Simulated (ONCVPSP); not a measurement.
radium (Ra): ONCV pseudisation with PBE, scalar-relativistic reference atom.

Ra (Z = 88), optimised norm-conserving Vanderbilt (ONCV), made with ONCVPSP 4.0.1 (PBE, scalar-relativistic). Core [Xe] 4f14 5d10 6s2, reference 6p6 7s2. Waves: 7s: rc 4.00 bohr, ncon 3, nbas 6, qcut 1.8 1/bohr, 2 projectors, debl 3 Ha; 6p: rc 2.50 bohr, ncon 4, nbas 7, qcut 4.3 1/bohr, 2 projectors, debl 2.2 Ha; d scattering state at 0.12 Ha: rc 4.00 bohr, ncon 4, nbas 9, qcut 2.7 1/bohr, 3 projectors, debl 0.4 Ha; f scattering state at 0.05 Ha: rc 3.80 bohr, ncon 3, nbas 7, qcut 3.2 1/bohr, 2 projectors, debl 3.6 Ha. Local part: polynomial inside 2.40 bohr (lpopt 5, dvloc0 0 Ha). Core correction: polynomial model core, fcfact 0.7.

All-electron outer shells of the reference configuration (PBE, scalar-relativistic, ld1.x):

```json
{"shell": "6p", "level (eV)": "-16.58", "outermost node (bohr)": "0.98", "outermost maximum (bohr)": "1.84"}
{"shell": "7s", "level (eV)": "-3.28", "outermost node (bohr)": "2.00", "outermost maximum (bohr)": "4.10"}
```

Question: Does this generation succeed?

Answer: No. ONCVPSP 4.0.1 stopped with "ERROR pspot: first pseudo wave function has node, program will stop": the optimised pseudo-wave of the first projector has a node, so the radial equation cannot be inverted for a potential. It happened in the s channel.

The ONCVPSP run behind this lasted 0.58 s of wall time on one thread (processor not recorded).
